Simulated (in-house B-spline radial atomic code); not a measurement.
The outermost shell (largest non-relativistic mean radius) with and without relativity; Dirac values are averaged over j. Computed with an all-electron radial atomic-structure program (B-spline basis): non-relativistic Hartree-Fock and Dirac-Hartree-Fock, averages of the configuration (point nuclei without relativity, finite nuclei with it).

```
ion       configuration  outermost shell  radius non-relativistic (bohr)  radius Dirac (bohr)  radius change (%)  level non-relativistic (eV)  level Dirac (eV)  spin-orbit splitting (eV)
  H                 1s1               1s                             1.5                  1.5          -0.001775                      -13.606           -13.606                          -
 He                 1s2               1s                         0.92727              0.92722         -0.0054038                      -24.979            -24.98                          -
 Ne        [He] 2s2 2p6                ?                               ?                    ?                  ?                            ?                 ?                          ?
 Hg  [Xe] 4f14 5d10 6s2                ?                               ?                    ?                  ?                            ?                 ?                          ?
 Mt   [Rn] 5f14 6d7 7s2               7s                          3.8493               2.7739            -27.937                       -6.124           -10.431                          -
```

Problem. Fill in the row of Ne.

Solution. outermost shell: 2p; radius non-relativistic (bohr): 0.96527; radius Dirac (bohr): 0.96514; radius change (%): -0.013322; level non-relativistic (eV): -23.141; level Dirac (eV): -23.124; spin-orbit splitting (eV): 0.12414.

Problem. Fill in the row of Hg.

Solution. outermost shell: 6s; radius non-relativistic (bohr): 3.3284; radius Dirac (bohr): 2.8434; radius change (%): -14.572; level non-relativistic (eV): -7.103; level Dirac (eV): -8.9263.

Timing: 10 timed runs behind this needed 0.01 to 2.5 s of wall time each (median 0.2 s), on one thread (processor not recorded).
